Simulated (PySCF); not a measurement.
Compound: cis-Sn(OMe2)2F4, C4H12F4O2Sn.
Bonds: Sn1–O2, Sn1–F11, Sn1–O12, Sn1–F21, Sn1–F22, Sn1–F23, O2–C3, O2–C4, O12–C13, O12–C14. Hydrogens: H5, H6, H7 on C3; H8, H9, H10 on C4; H15, H16, H17 on C13; H18, H19, H20 on C14.

Computed by this run: PBE0-D3(BJ)/def2-SVP geometry optimisation, gas phase, def2 core potentials past Kr (PySCF 2.14.0); density fitting, grid level 1; the optimiser is geomeTRIC in internal coordinates, started from a GFN2-xTB structure with every atom displaced at random (about 0.03 Å).

Step 4: E = -25105.2387 eV
```
atom  x, y, z in Å  |  force x, y, z in eV/Å
Sn1    -1.0563   -0.0952   -1.0207   -0.141   0.482  -0.914
O2     -0.9101   -0.0096    1.1859   -0.092   0.022   0.353
C3     -2.0036   -0.6529    1.8384    0.046  -0.160   0.351
C4     -0.4903    1.1829    1.8380   -0.217   0.086   0.106
H5     -2.1966   -1.5909    1.3075   -0.003   0.036  -0.067
H6     -2.8939   -0.0086    1.8257   -0.020  -0.018  -0.090
H7     -1.7148   -0.8728    2.8822    0.019   0.024  -0.138
H8     -1.3043    1.9268    1.8438    0.050  -0.037  -0.068
H9     -0.2107    0.9460    2.8788    0.073  -0.045  -0.126
H10     0.3537    1.5766    1.2738    0.169   0.087  -0.078
F11    -0.7365   -0.0028   -2.9269   -0.128  -0.475  -0.155
O12     1.1962    0.0442   -0.8990    0.154  -0.329   0.109
C13     1.8541    0.6394   -2.0122    0.371   0.111   0.080
C14     1.8541   -1.1145   -0.4133    0.372   0.044   0.107
H15     1.2806    1.5221   -2.2986   -0.171   0.016  -0.039
H16     1.9241   -0.0739   -2.8452   -0.142   0.018  -0.058
H17     2.8759    0.9421   -1.7128   -0.171  -0.050   0.087
H18     1.9204   -1.8842   -1.1964   -0.070  -0.043  -0.001
H19     2.8728   -0.8423   -0.0840   -0.088   0.013   0.000
H20     1.2703   -1.4966    0.4288   -0.003  -0.039  -0.006
F21    -2.9803   -0.0886   -0.7982    0.092  -0.068   0.047
F22    -0.7660    1.8178   -0.9719   -0.059   0.386   0.455
F23    -0.7714   -1.9854   -0.6971   -0.042  -0.061   0.046
```

Step 5: E = -25105.3547 eV
```
atom  x, y, z in Å  |  force x, y, z in eV/Å
Sn1    -1.0537   -0.0398   -1.0814   -0.076  -0.038   0.028
O2     -0.9085    0.0012    1.2027   -0.062  -0.022  -0.122
C3     -1.9977   -0.6601    1.8427    0.040   0.037   0.070
C4     -0.4905    1.1971    1.8446   -0.012  -0.036  -0.066
H5     -2.1766   -1.5922    1.2958    0.029   0.031  -0.046
H6     -2.8980   -0.0276    1.8181    0.001  -0.035  -0.026
H7     -1.7181   -0.8847    2.8834    0.032  -0.006   0.017
H8     -1.3003    1.9419    1.8462   -0.007   0.024  -0.016
H9     -0.1942    0.9617    2.8779    0.050  -0.005   0.025
H10     0.3576    1.5876    1.2708   -0.036   0.008   0.054
F11    -0.7796   -0.1188   -2.9939    0.022   0.030   0.046
O12     1.2074    0.0125   -0.8923   -0.041   0.034  -0.106
C13     1.8500    0.6360   -2.0018    0.045   0.019  -0.001
C14     1.8806   -1.1387   -0.4052    0.024   0.004   0.032
H15     1.2499    1.5135   -2.2716    0.000  -0.062   0.025
H16     1.9109   -0.0621   -2.8514   -0.066   0.054   0.010
H17     2.8612    0.9506   -1.7031    0.018   0.018   0.062
H18     1.9437   -1.9091   -1.1882   -0.015  -0.028   0.014
H19     2.8906   -0.8513   -0.0740    0.012   0.025   0.001
H20     1.2941   -1.5214    0.4352    0.001  -0.034  -0.009
F21    -2.9692   -0.0647   -0.8392   -0.034   0.034   0.018
F22    -0.8056    1.8790   -0.8787    0.079  -0.073  -0.041
F23    -0.7864   -1.9310   -0.7103   -0.005   0.023   0.030
```

Step 6: E = -25105.3663 eV
```
atom  x, y, z in Å  |  force x, y, z in eV/Å
Sn1    -1.0678   -0.0408   -1.0754   -0.025  -0.072  -0.066
O2     -0.9129    0.0116    1.1785   -0.006   0.052   0.078
C3     -1.9832   -0.6633    1.8336   -0.021  -0.034   0.028
C4     -0.4943    1.2048    1.8250    0.047   0.009  -0.003
H5     -2.1496   -1.5942    1.2815    0.007  -0.011   0.000
H6     -2.8951   -0.0480    1.8126    0.009  -0.012   0.003
H7     -1.6890   -0.8838    2.8717    0.027   0.000  -0.016
H8     -1.3042    1.9498    1.8341   -0.008  -0.002   0.000
H9     -0.1871    0.9631    2.8551   -0.002  -0.001  -0.011
H10     0.3513    1.6024    1.2543   -0.024   0.000   0.004
F11    -0.7861   -0.1260   -2.9852    0.006   0.009   0.012
O12     1.2009   -0.0054   -0.8895   -0.043  -0.027  -0.045
C13     1.8448    0.6413   -1.9840   -0.003  -0.002   0.032
C14     1.8852   -1.1512   -0.4025   -0.051   0.053  -0.005
H15     1.2374    1.5182   -2.2337    0.014   0.001   0.021
H16     1.8981   -0.0351   -2.8505    0.001   0.021   0.003
H17     2.8541    0.9528   -1.6731   -0.001   0.006   0.008
H18     1.9529   -1.9238   -1.1832    0.011  -0.011  -0.005
H19     2.8915   -0.8511   -0.0711    0.012  -0.010   0.000
H20     1.3018   -1.5413    0.4368   -0.004  -0.015   0.004
F21    -2.9843   -0.0408   -0.8282   -0.002   0.042  -0.003
F22    -0.7757    1.8717   -0.8908    0.037   0.016  -0.043
F23    -0.8214   -1.9314   -0.6897    0.021  -0.014   0.002
```

Step 7: E = -25105.3683 eV
```
atom  x, y, z in Å  |  force x, y, z in eV/Å
Sn1    -1.0746   -0.0517   -1.1012   -0.055  -0.027   0.142
O2     -0.9128    0.0293    1.1799    0.027   0.042  -0.127
C3     -1.9565   -0.6744    1.8462    0.009   0.012  -0.107
C4     -0.4998    1.2272    1.8192    0.022  -0.045  -0.014
H5     -2.0978   -1.6042    1.2852   -0.004  -0.047   0.051
H6     -2.8872   -0.0886    1.8272   -0.003   0.015   0.051
H7     -1.6443   -0.8891    2.8795   -0.004  -0.009   0.011
H8     -1.3156    1.9659    1.8322   -0.016  -0.002   0.040
H9     -0.1738    0.9887    2.8445   -0.039   0.031   0.003
H10     0.3365    1.6320    1.2417   -0.001   0.005  -0.047
F11    -0.7804   -0.1436   -3.0047   -0.022  -0.061  -0.093
O12     1.1708   -0.0321   -0.8967    0.138  -0.135   0.055
C13     1.8339    0.6522   -1.9549   -0.035   0.039  -0.020
C14     1.8674   -1.1700   -0.4067   -0.061   0.028   0.004
H15     1.2279    1.5366   -2.1746    0.027   0.053   0.018
H16     1.8863    0.0152   -2.8497    0.068  -0.025   0.007
H17     2.8390    0.9487   -1.6153   -0.015  -0.013  -0.024
H18     1.9522   -1.9438   -1.1852    0.020   0.025  -0.023
H19     2.8672   -0.8539   -0.0676   -0.017  -0.029  -0.006
H20     1.2855   -1.5734    0.4279   -0.011   0.021   0.003
F21    -2.9906   -0.0039   -0.8464    0.066   0.026   0.007
F22    -0.7117    1.8531   -0.9666   -0.092   0.082   0.075
F23    -0.8540   -1.9405   -0.6875   -0.002   0.014  -0.006
```

Q: Estimate the geometry and energy of step 8. (The exact step hangs on the optimiser's Hessian estimate; all steps are aligned on step 7, rigid shifts and turns removed.)

A: E = -25105.3768 eV, largest force 0.096 eV/Å
```
atom  x, y, z in Å  |  force x, y, z in eV/Å
Sn1    -1.0826   -0.0518   -1.0924    0.063   0.060  -0.040
O2     -0.9139    0.0328    1.1656    0.005  -0.006   0.014
C3     -1.9482   -0.6768    1.8418   -0.004  -0.006  -0.029
C4     -0.5040    1.2308    1.8064    0.010   0.014   0.008
H5     -2.0898   -1.6140    1.2926    0.013  -0.010   0.019
H6     -2.8823   -0.0960    1.8326    0.004   0.011   0.025
H7     -1.6252   -0.8831    2.8738    0.001  -0.007   0.002
H8     -1.3250    1.9638    1.8269   -0.006  -0.005   0.017
H9     -0.1761    0.9939    2.8314   -0.018   0.004  -0.011
H10     0.3265    1.6420    1.2254   -0.002   0.007  -0.032
F11    -0.7965   -0.1612   -2.9994   -0.009  -0.019  -0.003
O12     1.1770   -0.0327   -0.9000    0.018  -0.059   0.037
C13     1.8480    0.6571   -1.9501   -0.061  -0.008   0.014
C14     1.8613   -1.1764   -0.4103   -0.009   0.026  -0.007
H15     1.2504    1.5486   -2.1647    0.000   0.038   0.013
H16     1.9061    0.0260   -2.8489    0.038  -0.018  -0.001
H17     2.8526    0.9456   -1.6048    0.012  -0.004  -0.005
H18     1.9486   -1.9459   -1.1929    0.008   0.009  -0.013
H19     2.8612   -0.8701   -0.0633   -0.008  -0.021   0.002
H20     1.2709   -1.5785    0.4191   -0.005   0.011  -0.013
F21    -2.9955    0.0062   -0.8373   -0.016  -0.004   0.012
F22    -0.7383    1.8592   -0.9474   -0.029  -0.009   0.001
F23    -0.8576   -1.9397   -0.6774   -0.006   0.000  -0.010
```

The energy changes by -0.0085 eV. The first-order estimate −F·Δx gives -0.0144 eV and the mean of the old and new forces, exact on a quadratic surface, -0.0083 eV. The step makes an angle of 65° with the force vector and moves no atom by more than 0.033 Å.

The cost below is that of the whole optimisation. Hardware: an AMD EPYC 9R45 with 2 threads (shared host). Cost: 2.9 min wall, 7.5 min CPU, 1.3 GiB resident at most.
